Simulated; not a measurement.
All-electron atom: the francium ion Fr3+ in [Hg] 6p4.

Calculated with a radial shooting solver on a logarithmic mesh with Libxc functionals: scalar-relativistic Kohn-Sham, AM05, spin-polarised, spherical densities, point nucleus; open shells are filled with parallel spins first (spin-orbit coupling, left out, can overturn this in heavy ions).

Energy parts (hartree):
part                       energy
total                 -24244.5625
kinetic                27931.3027
electron-nucleus      -60847.7740
Hartree                 9087.0840
exchange-correlation    -415.1752

Orbitals (lengths in bohr, moments of r in powers of bohr; r(90%) holds 90 % of the orbital's charge):
orbital  occ.  eigenvalue (hartree)  r(90%)   <1/r>
1s up       1             -3725.515  0.0272   111.6
1s down     1             -3725.512  0.0272   111.6
2s up       1             -682.4382  0.0969   26.24
2s down     1             -682.4370  0.0969   26.24
2p up       3             -576.9221  0.0935   22.50
2p down     3             -576.9203  0.0935   22.50
3s up       1             -169.1052   0.236   9.702
3s down     1             -169.1037   0.236   9.702
3p up       3             -139.3858   0.245   8.635
3p down     3             -139.3842   0.245   8.635
3d up       5             -111.4186   0.230   8.063
3d down     5             -111.4170   0.230   8.063
4s up       1             -41.66857   0.501   4.211
4s down     1             -41.66632   0.501   4.211
4p up       3             -31.94414   0.543   3.746
4p down     3             -31.94169   0.543   3.746
4d up       5             -21.43261   0.581   3.380
4d down     5             -21.42989   0.581   3.380
4f up       7             -10.01371   0.622   3.019
4f down     7             -10.01078   0.622   3.020
5s up       1              -9.18078    1.06   1.845
5s down     1              -9.17493    1.06   1.845
5p up       3              -6.30054    1.21   1.591
5p down     3              -6.29459    1.21   1.592
5d up       5              -3.14118    1.52   1.275
5d down     5              -3.12956    1.51   1.279
6s up       1              -2.03522    2.42  0.7604
6s down     1              -1.98270    2.42  0.7668
6p up       3              -1.38057    2.95  0.6182
6p down     1              -1.32063    2.97  0.6178

The highest occupied level is 6p down at -35.936 eV. Spin moment in Bohr magnetons: 2. The density falls to 0.001 e/bohr^3 at r = 3.75 bohr.

The calculation behind this took 0.27 s of wall time on one thread (processor not recorded).
